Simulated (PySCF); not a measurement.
Members of one series of related molecules.

All values: wB97X-D/def2-SVPD (PySCF) at GFN2-xTB geometries, gas phase, one conformer each. Core orbitals are frozen in the response; Δα² is half the sum of the squared differences of the principal polarisabilities.

Question: Rank by HOMO energy, lowest first.
A. `C/C([SiH3])=P\P`
B. `[H]/P=C(/[SiH3])N(C)C`
C. `C/C([SiH3])=P\C1CC1`

Answer: A (-9.07 eV), C (-8.67 eV), B (-7.47 eV).

Question: Rank by mean static polarisability, lowest first.
A. `C/C([SiH3])=P\C1CC1`
B. `C/C([SiH3])=P\P`
C. `[H]/P=C(\[SiH3])C(C)C`
D. `[H]/P=C(/[SiH3])N(C)C`
E. `COC(=O)/P=C(\C)[SiH3]`

Answer: C (15.09 Å³), D (15.37 Å³), B (15.86 Å³), E (16.58 Å³), A (16.80 Å³).

Question: Rank by dipole moment, highest first.
A. `[H]/P=C(\N(C)C)[SiH3]`
B. `[H]/[P:6]=[C:4](/[CH:2]([CH3:1])[CH3:3])[SiH3:5]` with C1–C2–C4–Si5 -163°
C. `[CH3:1][O:2][C:3](=[O:4])/[P:5]=[C:6](\[CH3:7])[SiH3:8]` with C1–O2–C3–O4 0°, O2–C3–P5–C6 -129°
D. `[CH3:1]/[C:2]([SiH3:3])=[P:4]\[CH:5]1[CH2:6][CH2:7]1` with C2–P4–C5–C6 89°

Answer: A (3.82 D), D (2.02 D), C (1.73 D), B (1.09 D).

All values together:

```json
{"SMILES": "C/C([SiH3])=P\\C1CC1", "formula": "C5H11PSi", "μ (D)": "2.02", "HOMO (eV)": "-8.67", "LUMO (eV)": "0.06", "α (Å³)": "16.80", "Δα (Å³)": "8.50", "electrons": "70", "α per electron (Å³)": "0.240"}
{"SMILES": "COC(=O)/P=C(\\C)[SiH3]", "formula": "C4H9O2PSi", "μ (D)": "1.73", "HOMO (eV)": "-9.08", "LUMO (eV)": "-0.35", "α (Å³)": "16.58", "Δα (Å³)": "8.76", "electrons": "78", "α per electron (Å³)": "0.213"}
{"SMILES": "[H]/P=C(\\[SiH3])C(C)C", "formula": "C4H11PSi", "μ (D)": "1.09", "HOMO (eV)": "-9.08", "LUMO (eV)": "-0.10", "α (Å³)": "15.09", "Δα (Å³)": "4.64", "electrons": "64", "α per electron (Å³)": "0.236"}
{"SMILES": "C/C([SiH3])=P\\P", "formula": "C2H8P2Si", "μ (D)": "2.15", "HOMO (eV)": "-9.07", "LUMO (eV)": "-0.41", "α (Å³)": "15.86", "Δα (Å³)": "8.67", "electrons": "64", "α per electron (Å³)": "0.248"}
{"SMILES": "[H]/P=C(/[SiH3])N(C)C", "formula": "C3H10NPSi", "μ (D)": "3.82", "HOMO (eV)": "-7.47", "LUMO (eV)": "0.83", "α (Å³)": "15.37", "Δα (Å³)": "6.46", "electrons": "64", "α per electron (Å³)": "0.240"}
```

Conformers: `[CH3:1]/[C:2]([SiH3:3])=[P:4]\[CH:5]1[CH2:6][CH2:7]1` with C2–P4–C5–C6 89°; `[CH3:1][O:2][C:3](=[O:4])/[P:5]=[C:6](\[CH3:7])[SiH3:8]` with C1–O2–C3–O4 0°, O2–C3–P5–C6 -129°; `[H]/[P:6]=[C:4](/[CH:2]([CH3:1])[CH3:3])[SiH3:5]` with C1–C2–C4–Si5 -163°; `[CH3:1]/[C:2]([SiH3:3])=[P:4]\[PH2:5]` with C2–P4–P5–H 48° and -44°.

Cost: 5 timed runs behind this (TDDFT wB97X-D/def2-SVPD; inputs of 13 to 18 atoms) needed 36 s to 2.5 min of wall time each (median 75 s), on one thread of various Arm Neoverse and Intel Xeon processors (where recorded). Some hosts were shared with other jobs, which can slow a run.
